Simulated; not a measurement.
Values are calculated unless marked as measured or tabulated.
Ne2+, 8 electrons, occupied as [He] 2s2 2p4. Code: a radial shooting solver on a logarithmic mesh with Libxc functionals. Model: scalar-relativistic Kohn-Sham, SCAN, spin-polarised, spherical densities, finite nucleus; open shells are filled with parallel spins first; meta-GGA in the generalised Kohn-Sham scheme; Fermi nuclear charge, rms radius 3.0055 fm.

Radial electron density D(r) = 4 pi r^2 rho(r):

```
   r/bohr * D(r) (the largest magnitude, 10.9, reaches the edge; | marks zero)
 0.006127 |*
 0.006798 | *
 0.007543 | *
  0.00837 | *
 0.009213 |  *
  0.01022 |  *
  0.01134 |   *
  0.01259 |    *
  0.01385 |     *
  0.01537 |      *
  0.01706 |       *
  0.01893 |         *
  0.02083 |          *
  0.02312 |            *
  0.02565 |               *
  0.02846 |                 *
  0.03133 |                    *
  0.03477 |                       *
  0.03858 |                          *
   0.0428 |                              *
  0.04712 |                                  *
  0.05228 |                                     *
  0.05801 |                                         *
  0.06437 |                                             *
  0.07085 |                                                *
  0.07862 |                                                   *
  0.08724 |                                                     *
   0.0968 |                                                      *
   0.1066 |                                                      *
   0.1182 |                                                     *
   0.1312 |                                                   *
   0.1456 |                                                *
   0.1602 |                                            *
   0.1778 |                                        *
   0.1973 |                                   *
   0.2189 |                               *
    0.241 |                            *
   0.2674 |                         *
   0.2967 |                        *
   0.3292 |                        *
   0.3624 |                         *
   0.4021 |                           *
   0.4461 |                              *
    0.495 |                                *
   0.5449 |                                  *
   0.6046 |                                   *
   0.6709 |                                  *
   0.7444 |                                *
   0.8195 |                             *
   0.9093 |                         *
    1.009 |                    *
    1.119 |                *
    1.232 |           *
    1.367 |        *
    1.517 |     *
    1.684 |  *
    1.853 | *
    2.056 |*
    2.282 *
    2.532 *
    2.787 *
    3.092 *
```

D(r) has 2 maxima, at r = 0.103, 0.614 bohr, and minima at 0.311 bohr, inside which lie 2.21 electrons.

Timing: the calculation behind this took 0.12 s of wall time on one thread (processor not recorded).
